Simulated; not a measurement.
Problem. The table gives one normalised radial function P(r) = r R(r) (large component) of Md+ in [Rn] 5f13 6d1 (r in bohr). Method: Dirac Kohn-Sham, PBE, spin-unpolarised, spherical densities, finite nucleus; open shells fill j = l - 1/2 first; Fermi nuclear charge, rms radius 5.89 fm (estimated from 0.836 A^(1/3) + 0.57 fm); computed with a radial shooting solver on a logarithmic mesh with Libxc functionals.

| r | P |
|---|---|
| 0.002896 | 0.0005 |
| 0.003398 | 0.0008 |
| 0.003988 | 0.0012 |
| 0.004679 | 0.0019 |
| 0.005491 | 0.0030 |
| 0.006444 | 0.0046 |
| 0.007562 | 0.0070 |
| 0.008874 | 0.0107 |
| 0.01041 | 0.0162 |
| 0.01222 | 0.0242 |
| 0.01434 | 0.0360 |
| 0.01683 | 0.0529 |
| 0.01975 | 0.0765 |
| 0.02318 | 0.1088 |
| 0.0272 | 0.1519 |
| 0.03192 | 0.2070 |
| 0.03746 | 0.2743 |
| 0.04396 | 0.3515 |
| 0.05158 | 0.4322 |
| 0.06053 | 0.5047 |
| 0.07104 | 0.5515 |
| 0.0827 | 0.5517 |
| 0.09705 | 0.4830 |
| 0.1139 | 0.3274 |
| 0.1336 | 0.0857 |
| 0.1568 | -0.2144 |
| 0.184 | -0.5132 |
| 0.216 | -0.7276 |
| 0.2535 | -0.7732 |
| 0.2974 | -0.5979 |
| 0.349 | -0.2107 |
| 0.4096 | 0.3080 |
| 0.4807 | 0.8264 |
| 0.5641 | 1.2078 |
| 0.6619 | 1.3632 |
| 0.7768 | 1.2864 |
| 0.9116 | 1.0461 |
| 1.07 | 0.7426 |
| 1.255 | 0.4618 |
| 1.473 | 0.2510 |
| 1.729 | 0.1182 |
| 2.029 | 0.0475 |
| 2.381 | 0.0160 |
| 2.794 | 0.0044 |
| 3.279 | 0.0010 |
| 3.848 | 0.0002 |
| 4.515 | 0.0000 |
| 5.299 | 0.0000 |
| 6.218 | 0.0000 |
| 7.297 | 0.0000 |
| 8.563 | 0.0000 |
| 10.05 | 0.0000 |
| 11.79 | 0.0000 |

Which n and l does it have? It may be an empty orbital.

Solution. n = 5, l = 2: the number of nodes gives n - l - 1 = 2, the rise at small r points to l (this Dirac orbital starts outside the nucleus as r^gamma with gamma = sqrt((l + 1)^2 - (Z/c)^2) = 2.91; the j = 5/2 orbital of l + 1 starts with the same power, but with a smaller coefficient, and then steepens), and the extent must fit the shell. The curve is that of 5d5/2; the two j differ most near the nucleus, where j = l - 1/2 has the larger amplitude, and in heavy atoms j = l - 1/2 is also the more compact. 5d5/2: eigenvalue -140.51 eV, 2 radial nodes at r = 0.140, 0.374 bohr, <r> = 0.742 bohr, 90 % of the charge inside 1.08 bohr.

Cost: the run behind this took 0.24 s of wall time on one thread (processor not recorded).
